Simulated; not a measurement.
Consider the ligand exchange at the Si–N bond: `C[SiH](S)N[SiH3]` + `OC[TeH]` → `[SiH3]OC[TeH]` + `C[SiH](N)S`.

Program: an electronic-structure code. Geometries: PBE0-D4/def2-TZVP. ΔE: electronic, gas phase. CBS: MP2 limit from def2 TZ/QZ plus the TZ coupled-cluster correction, frozen cores. Functionals use def2-TZVPP. B3LYP here is the variant with VWN-RPA as its local correlation; programs differ in this. def2 core potentials past Kr. For Te outer-core shells are correlated without core-valence functions, which leaves a few kJ/mol of doubt a bond. Each species was taken in one conformer, which may not be the lowest.

`C[SiH](S)N[SiH3]`:

Z-matrix (Å, degrees):
```
C
Si 1 1.860
H 1 1.094 2 111.1
H 1 1.092 2 109.7 3 -119.7
H 1 1.093 2 111.4 3 120.9
S 2 2.144 1 112.6 3 176.9
N 2 1.722 1 107.9 3 -59.5
H 2 1.487 1 111.2 3 63.9
H 6 1.344 2 94.6 1 61.5
Si 7 1.728 2 129.2 1 0.2
H 7 1.010 2 115.7 1 -175.3
H 10 1.489 7 112.5 2 -63.1
H 10 1.485 7 107.6 2 177.2
H 10 1.488 7 111.5 2 57.2
```

`OC[TeH]`:

```xyz
7

O    -0.755   -0.737    1.040
C     0.204   -0.550    0.054
Te    1.063    1.450   -0.036
H    -1.470   -0.109    0.906
H    -0.157   -0.754   -0.957
H     1.038   -1.213    0.278
H     0.077    1.913   -1.285
```

`[SiH3]OC[TeH]`:

```xyz
10

Si    1.373    0.165    0.633
O     0.222    1.030   -0.179
C    -1.079    0.597   -0.389
Te   -1.316   -1.053   -1.788
H     2.457    1.128    0.928
H     1.888   -0.964   -0.181
H     0.788   -0.380    1.891
H    -1.652    1.409   -0.836
H    -1.569    0.275    0.534
H    -1.113   -2.207   -0.614
```

`C[SiH](N)S`:

Cartesian coordinates in Å:
```
C 1.469 -0.175 0.203
Si -0.355 0.188 0.196
N -1.155 -1.166 -0.474
S -0.905 1.841 -1.058
H 2.024 0.681 0.594
H 1.695 -1.038 0.835
H 1.827 -0.380 -0.809
H -0.778 0.583 1.572
H -0.781 -2.095 -0.376
H -2.149 -1.170 -0.632
H -0.892 2.731 -0.053
```

(1) Is it downhill or uphill in electronic energy at CCSD(T)/CBS, and by how much? (Best estimate.)

(2) What do these levels give: r2SCAN-D4, B3LYP-D4, ωB97M-V, r2SCAN, PBE0, B3LYP, MP2/def2-TZVPP, CCSD(T)/def2-TZVPP, MP2/def2-QZVPP, SCS-MP2/def2-QZVPP, HF/CBS(def2), MP2/CBS(def2)? (An estimate is asked.)

Largest T1 diagnostic among the species: 0.012.

Answers

(1) The calculation gave: Downhill: ΔE = -27.4 kJ/mol.

(2) Computed: r2SCAN-D4 -26.5, B3LYP-D4 -28.4, ωB97M-V -26.7, r2SCAN -27.2, PBE0 -24.0, B3LYP -30.4, MP2/def2-TZVPP -27.6, CCSD(T)/def2-TZVPP -26.4, MP2/def2-QZVPP -28.4, SCS-MP2/def2-QZVPP -29.5, HF/CBS(def2) -33.9, MP2/CBS(def2) -28.6 kJ/mol.

In def2-TZVPP, CCSD(T) changes the Hartree–Fock value by +6.8 kJ/mol (the triples alone add +1.0 kJ/mol) and MP2 changes it by +5.6 kJ/mol.

Wall-clock times of runs on species here (7 to 14 atoms): PBE0-D4/def2-TZVPP single point (4 runs), 2.1 to 3 s each on 2 to 4 threads, plus one NVIDIA H100 GPU for one of the runs; r2SCAN-D4/def2-TZVPP single point (4 runs), 3.5 to 5.5 s each on 2 to 4 threads, plus one NVIDIA H100 GPU for one of the runs; B97M-V/def2-TZVPP single point, 8.5 s on 2 threads; MP2/def2-QZVPP single point (4 runs), 3.7 to 21 s each on 2 to 4 threads, plus one NVIDIA H100 GPU for one of the runs; PBE0-D4/def2-TZVP relaxation (4 runs), 19 s to 3.1 min each on 2 to 4 threads, plus one NVIDIA H100 GPU for one of the runs; PBE0-D4/def2-TZVP vibrational analysis, 73 s on 2 threads. They ran on various AMD EPYC and Arm Neoverse processors. The hosts and some GPUs were shared, so the times are rough. The program was a development build.
